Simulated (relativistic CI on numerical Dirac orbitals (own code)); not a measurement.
## Radial parameters of U⁸⁷⁺

Computed by Dirac-Coulomb-Breit CI, KLI orbitals optimised for each configuration, QED by a radiative potential, unscaled Slater integrals (own radial code, finite nucleus).

Slater integrals F^k, G^k are unscaled and averaged over j, outside the closed core 1s2; ζ comes from projecting the Hamiltonian with its Breit term on Σ l·s of the shell.

- 2s2 2p: ζ(2p) = 2.2028e+07 cm⁻¹; <r>(2p) = 0.05028, <r^2>(2p) = 0.003119 (bohr units).
- 2s 2p2: F^2(2p,2p) = 1.8286e+06, G^1(2s,2p) = 2.0209e+06, ζ(2p) = 2.2004e+07 cm⁻¹; <r>(2s) = 0.05471, <r^2>(2s) = 0.003604, <r>(2p) = 0.0503, <r^2>(2p) = 0.003121 (bohr units).
- 2p3: F^2(2p,2p) = 1.8272e+06, ζ(2p) = 2.1981e+07 cm⁻¹; <r>(2p) = 0.05034, <r^2>(2p) = 0.003126 (bohr units).

Averages of the first 10 configurations, taken without configuration mixing, which lowers the lowest level and can move excited configurations by several eV; other configurations of the list can lie among them:

| Configuration | Parity | States | Average energy above the lowest level (eV) |
| --- | --- | --- | --- |
| 2s2 2p | odd | 6 | 2734.2 |
| 2s 2p2 | even | 30 | 5827.5 |
| 2p3 | odd | 20 | 9005.4 |
| 2s2 3s | even | 2 | 18055.5 |
| 2p2 3s | even | 30 | 24243.9 |
| 2s2 3p | odd | 6 | 18989.1 |
| 2p2 3p | odd | 90 | 25158.5 |
| 2s2 3d | even | 10 | 19639.9 |
| 2p2 3d | even | 150 | 25810.6 |
| 2s 2p 3s | odd | 24 | 21107.3 |

Cost: the calculation behind this took 0.38 s on one thread (processor not recorded).
